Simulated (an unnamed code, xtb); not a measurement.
# GeH6PSi+: which of two structures lies lower

We compare X, a singlet given by its coordinates, with Y, `[SiH3][Ge][PH3+]`, a singlet. Both are isolated ions in the gas phase, relaxed with PBE-D3(BJ)/def2-SVP.

X (Å):

```xyz
9

Ge    0.2508    2.2324    0.5186
P    -0.7570    0.7568   -1.0743
Si   -0.7341   -1.3055   -0.5729
H    -1.0943   -1.7004    0.8203
H    -0.7245   -2.3405   -1.6489
H    -0.1145    0.7921   -2.3512
H     1.7623    2.1171    0.2493
H    -0.3829    3.5863    0.1597
H    -0.2269    1.6239    1.8497
```

Close contacts (Å): Ge1–P2 2.39, P2–Si3 2.12, Ge1–H7 1.54, Ge1–H8 1.54, Ge1–H9 1.54, P2–H6 1.43, Si3–H4 1.49, Si3–H5 1.49.

Y (Å):

```tsv
atom	x (Å)	y (Å)	z (Å)
Ge	-0.8299	0.8911	-1.9736
P	0.2855	2.2461	-0.1782
Si	-0.7873	-1.0057	-0.3670
H	-1.7567	-2.0685	-0.7806
H	-0.9432	-0.5845	1.0687
H	0.6446	-1.4384	-0.6039
H	1.0856	1.6294	0.8320
H	-0.7342	2.8876	0.5889
H	1.0856	3.3504	-0.5978
```

**Question.** Estimate E(Y) − E(X) at the level CCSD(T)/def2-TZVP.

**Answer.** Too close to call at this level: CCSD(T)/def2-TZVP gives E(Y) − E(X) = +3.23 kJ/mol.

How the difference moves with the method:

```tsv
level	geometry	E(Y) − E(X) (kJ/mol)	departure from the last row (kJ/mol)	job, with rough time for the two
GFN2-xTB	GFN2-xTB	−26.42	−29.65	optimisation
HF/STO-3G	GFN2-xTB	+59.21	+55.98	single point, 0.36 s
r2SCAN-D4/def2-SVP	GFN2-xTB	−21.20	−24.43	single point, 3.8 s
PBE-D3(BJ)/def2-SVP	PBE-D3(BJ)/def2-SVP	−11.54	−14.77	optimisation, 71 s
HF/def2-TZVP	PBE-D3(BJ)/def2-SVP	−19.91	−23.14	part of the CCSD(T) run
MP2/def2-TZVP	PBE-D3(BJ)/def2-SVP	+12.40	+9.17	part of the CCSD(T) run
CCSD(T)/def2-TZVP	PBE-D3(BJ)/def2-SVP	+3.23		single point, 67 s
```

The largest departure from CCSD(T)/def2-TZVP is that of HF/STO-3G, 55.98 kJ/mol.

With harmonic frequencies from PBE-D3(BJ)/def2-SVP (ideal gas, rigid rotor, one conformer each, 298.15 K, 1 atm): the zero-point term adds +2.78 kJ/mol; ΔH is +7.54 and ΔG +3.88 kJ/mol.

The correlated steps freeze 19 core orbitals; the filled d shell of Ge is correlated, in a basis made for valence electrons. Programs: unnamed code, xtb 6.7.1; the last row on 2 threads of Arm Neoverse V1 on a shared host.
